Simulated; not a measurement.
Ideal-gas functions of CH₅PSSi, SMILES `P[SiH]1CS1` at 500 K and 1 bar, from a frequency run at PBE0-D4/def2-TZVP.

Molar mass 108.18 g/mol, point group C1 (symmetry number 1), electronic degeneracy 1, moments of inertia 62.366, 278.55, 294.811 u Å². Harmonic wavenumbers (cm⁻¹, unscaled): 129, 149, 164, 415, 546, 565, 579, 613, 683, 779, 807, 859, 961, 1008, 1084, 1422, 2240, 2406, 2423, 3123, 3207.

Use S(trans) = R[1.5 ln M + 2.5 ln T − 1.1517]; rotational temperatures θ = 24.2544 K / I; S(rot) = R[ln(√π/σ · √(T³/θAθBθC)) + 1.5]; for each mode x = 1.438777 ν̃/T, S = R[x/(eˣ − 1) − ln(1 − e⁻ˣ)] and H = RT x/(eˣ − 1); 1 cm⁻¹ = 0.0119627 kJ/mol; R = 8.31446 J/(mol·K).

**Question.** By hand: the entropy, in J/(mol·K).

**Answer.** Translation 178.0. Rotation: θ = 0.3889, 0.0871, 0.0823 K, giving 119.2. Vibration, mode by mode: 16.60, 15.42, 14.63, 7.32, 5.36, 5.13, 4.97, 4.60, 3.92, 3.15, 2.96, 2.63, 2.09, 1.87, 1.57, 0.72, 0.10, 0.06, 0.06, 0.01, 0.01, in all 93.2. Electronic 0.0. Sum 390.4 J/(mol·K).

**Question.** By hand: H − E and G − E in kJ/mol, counted from the electronic energy.

**Answer.** Zero-point energy ½ × 24162 × 0.0119627 = 144.5; thermal vibration 25.6; translation, rotation and pV give 4 RT = 16.6. H − E = 186.7 kJ/mol, and G − E = 186.7 − 500 × 390.4/1000 = -8.5 kJ/mol.

Vibration gives 24 % of the entropy, 32.0 J/(mol·K) of it from the modes under 150 cm⁻¹: soft modes count most, and the harmonic formula is weakest for them. The sum counts one conformer and one mirror image; others add a mixing term.

Wall times of runs on this molecule (9 atoms): PBE0-D4/def2-TZVP relaxation, 38 s; PBE0-D4/def2-TZVP vibrational analysis, 3.3 min. They ran on 2 threads of Arm Neoverse V1. The hosts were shared, so the times are rough. The program was a development build.
